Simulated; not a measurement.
Ni(3-Meacac)2 (C₁₂H₁₈NiO₄), relaxed as a singlet with RKS PBE-D4/def2-SVP, starting from the PBE-D4/def2-SVP geometry of the neutral triplet. Force threshold 0.03 eV/Å.

The restricted singlet is unstable towards broken spin symmetry in Hartree–Fock (as tested in another run); at PBE-D4/def2-SVP this wasn't settled.

Start:

```tsv
atom	x (Å)	y (Å)	z (Å)
Ni1	-0.0509	-0.0008	0.0169
O2	-1.0831	-1.6030	0.0025
C3	-1.2695	-2.4242	-0.9672
C4	-2.1547	-3.6070	-0.6170
C5	-0.7210	-2.2845	-2.2739
C6	-1.0033	-3.3121	-3.3489
C7	0.1023	-1.1687	-2.6072
C8	0.6573	-1.0517	-4.0120
O9	0.4393	-0.2192	-1.8135
H10	-3.0576	-3.6471	-1.2601
H11	-1.6180	-4.5696	-0.7439
H12	-2.4694	-3.5094	0.4374
H13	-0.0714	-3.7633	-3.7525
H14	-1.5406	-2.8746	-4.2184
H15	-1.6246	-4.1460	-2.9781
H16	1.2560	-0.1267	-4.0894
H17	-0.1564	-1.0264	-4.7660
H18	1.2966	-1.9227	-4.2659
O19	-0.8212	1.6635	0.5361
C20	-0.4233	2.4787	1.4451
C21	-1.2818	3.7235	1.5812
C22	0.7152	2.2825	2.2779
C23	1.0991	3.3076	3.3233
C24	1.5227	1.1137	2.1511
C25	2.7223	0.9408	3.0599
O26	1.3356	0.1575	1.3170
H27	-1.7239	3.8059	2.5953
H28	-0.6938	4.6470	1.4030
H29	-2.0978	3.6694	0.8384
H30	2.1176	3.7195	3.1537
H31	1.1020	2.8800	4.3493
H32	0.4073	4.1679	3.3399
H33	3.2243	-0.0134	2.8202
H34	2.4208	0.9377	4.1280
H35	3.4440	1.7750	2.9378
```

```csv
step,energy (eV),largest force component (eV/Å),SCF passes
1,-61919.7945,0.656,57
2,-61920.3108,0.675,30
3,-61920.6489,0.430,30
4,-61920.8195,0.585,30
5,-61920.9982,0.433,24
6,-61921.1311,0.227,24
7,-61921.2278,0.199,23
8,-61921.3089,0.107,24
9,-61921.3746,0.079,23
10,-61921.4248,0.197,24
11,-61921.4322,0.752,23
12,-61921.4975,0.349,24
13,-61921.5057,0.457,24
14,-61921.5383,0.159,24
15,-61921.5509,0.170,23
16,-61921.5606,0.084,23
17,-61921.5644,0.071,24
18,-61921.5664,0.038,24
19,-61921.5670,0.019,25
```

Force components are those of the run's own axes.

End:

| atom | x (Å) | y (Å) | z (Å) |
| --- | --- | --- | --- |
| Ni1 | 0.004 | 0.000 | -0.001 |
| O2 | -0.043 | -1.840 | 0.036 |
| C3 | -0.349 | -2.636 | -0.927 |
| C4 | -0.278 | -4.100 | -0.541 |
| C5 | -0.719 | -2.236 | -2.237 |
| C6 | -1.060 | -3.252 | -3.305 |
| C7 | -0.755 | -0.855 | -2.565 |
| C8 | -1.128 | -0.424 | -3.966 |
| O9 | -0.491 | 0.119 | -1.770 |
| H10 | -1.261 | -4.599 | -0.665 |
| H11 | 0.451 | -4.649 | -1.171 |
| H12 | 0.031 | -4.172 | 0.516 |
| H13 | -0.314 | -3.266 | -4.131 |
| H14 | -2.045 | -3.050 | -3.776 |
| H15 | -1.107 | -4.280 | -2.903 |
| H16 | -1.063 | 0.676 | -4.039 |
| H17 | -2.160 | -0.746 | -4.219 |
| H18 | -0.457 | -0.885 | -4.721 |
| O19 | 0.060 | 1.840 | -0.040 |
| C20 | 0.350 | 2.636 | 0.926 |
| C21 | 0.303 | 4.099 | 0.535 |
| C22 | 0.693 | 2.237 | 2.245 |
| C23 | 1.024 | 3.254 | 3.315 |
| C24 | 0.752 | 0.855 | 2.567 |
| C25 | 1.139 | 0.423 | 3.964 |
| O26 | 0.501 | -0.119 | 1.767 |
| H27 | -0.441 | 4.657 | 1.140 |
| H28 | 1.286 | 4.591 | 0.686 |
| H29 | 0.024 | 4.171 | -0.532 |
| H30 | 2.094 | 3.219 | 3.618 |
| H31 | 0.431 | 3.094 | 4.240 |
| H32 | 0.820 | 4.288 | 2.984 |
| H33 | 1.169 | -0.680 | 4.009 |
| H34 | 0.409 | 0.798 | 4.712 |
| H35 | 2.129 | 0.833 | 4.251 |

By distances, no bond broke or formed. The bond that changes most is Ni1–O9, from 1.91 to 1.84 Å (atoms count from 1).

No frequencies were taken in this run, so the end may be a saddle point.

Run time 52 s (2 threads of AMD EPYC 7R13 on a shared host and a share (18 GiB) of an NVIDIA H100 80GB HBM3), peak host memory 1 GiB.
